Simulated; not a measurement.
Harmonic frequencies (cm⁻¹) at PBE0-D4/def2-TZVP from the program: 54, 115, 140, 159, 222, 246, 325, 506, 611, 621, 677, 731, 778, 828, 905, 931, 946, 972, 987, 1165, 1227, 1345, 1432, 1453, 1474, 2225, 2233, 2236, 3054, 3075, 3137, 3142, 3159.

Each molecule was computed in one conformer, which needn't be the lowest.

(1) Which molecule is it?
A. `CS[SiH](C)S`
B. `CSCS[SiH3]`
C. `C[Si](C)(S)S`
D. `CCSS[SiH3]`

Results:

(1) B.

Wall-clock times of runs on species here: PBE0-D4/def2-TZVP vibrational analysis (4 runs), 2 to 9.5 min each. They ran on 4 threads of various AMD EPYC, Arm Neoverse and Intel Xeon processors (where recorded). Some shared hosts; development build.
